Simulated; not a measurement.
BeCl₂, charge -1, doublet, at a GFN2-xTB geometry (such geometries of metal compounds can be far from the true shape) (a state made from the parent by changing its charge; the spin is typed, not shown lowest) (a gas-phase anion, which may not be bound at this level).

The input:
Input:
```yaml
crystal:
  periodic: [false, false, false]
  atoms:
    - {symbol: Be, position_ang: [0.63523935, -0.52375334, 0.52873359]}
    - {symbol: Cl, position_ang: [1.12177449, 0.35563755, -1.20848181]}
    - {symbol: Cl, position_ang: [-1.27124257, -0.23240147, 1.08407390]}
basis:
  gaussian:
    orbitals: 6-311G__.json
hamiltonian:
  xc: revpbe
total_charge: -1
magnetization: {spin_polarized: true, initial_magnetization: 1}
```
The basis file holds 6-311G** in the JSON format of the Basis Set Exchange.

**Question.** What number of basis functions does REVPBE/6-311G** run with an electronic-structure code give?

**Answer.** 72 (with purely spherical functions, 6-311G** would have 70 here)

**Question.** What <S^2> does REVPBE/6-311G** give?

**Answer.** 0.751

**Question.** Estimate the total energy that REVPBE/6-311G** returns for this input.

**Answer.** -935.1540 Eh

A gas-phase anion may not be bound at this level; its values then depend on the basis.
